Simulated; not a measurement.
Reactions of `CC[SiH](O)F`.

Isolated molecules relaxed with PBE0-D4/def2-TZVP; ΔE leaves out vibrations. CBS: MP2 limit from def2 TZ/QZ plus the TZ coupled-cluster correction, frozen cores. This one scheme is used for every species. DFT in def2-TZVPP. Elements past krypton have def2 core potentials. For I, Y outer-core shells are correlated without core-valence functions, which leaves a few kJ/mol of doubt a bond. One conformer a species, not always the lowest.

```
                                                                reaction  CCSD(T)/CBS(def2) (kJ/mol)
                               `CC[SiH](O)F` + PH₃ → `CC[SiH](O)P` + H–F                         137
                     `CC[SiH](O)F` + `[AlH3]` → `CC[SiH](F)[AlH2]` + H₂O                         123
             `CC[SiH](O)F` + `Cl[SiH2]CI` → `O[SiH](F)[SiH2]Cl` + `CCCI`                          49
                                   `CC[SiH](O)F` → `O[SiH2]F` + ethylene                           ?
`CC[SiH](O)F` + `[CH3][Y]([OH])[F]` → `C[O][Y]([CH3])[F]` + `C[SiH](O)F`                          43
                                  `CC[SiH](O)F` + H₂ → `CC[SiH2]F` + H₂O                          93
                                        `CC[SiH](O)F` → `OF` + `CC[SiH]`                           ?
                         `CC[SiH](O)F` + SiH₄ → `CC[SiH](O)[SiH3]` + H–F                           ?
                                      `CC[SiH](O)F` → ethanol + `F[SiH]`                         402
                                         `CC[SiH](O)F` → H–F + `CC[Si]O`                         339
```

Task: Fill in the missing values. (Estimate.)

Result: The calculation gave: `CC[SiH](O)F` → `O[SiH2]F` + ethylene: +146.6 kJ/mol; `CC[SiH](O)F` → `OF` + `CC[SiH]`: +914.1 kJ/mol; `CC[SiH](O)F` + SiH₄ → `CC[SiH](O)[SiH3]` + H–F: +165.2 kJ/mol.

Largest T1 diagnostic: 0.015, for `F[SiH]`.

Wall-clock times of runs on species here (2 to 15 atoms): PBE0-D4/def2-TZVPP single point (24 runs), 0.05 to 8.5 s each on 2 to 4 threads, plus one NVIDIA H100 GPU for one of the runs; PBE0-D4/def2-TZVP vibrational analysis (19 runs), 0.15 s to 2.9 min each on 2 to 4 threads, plus one NVIDIA H100 GPU for one of the runs. They ran on various AMD EPYC, Arm Neoverse and Intel Xeon processors (where recorded). Some hosts and some GPUs were shared, so the times are rough. The program was a development build.
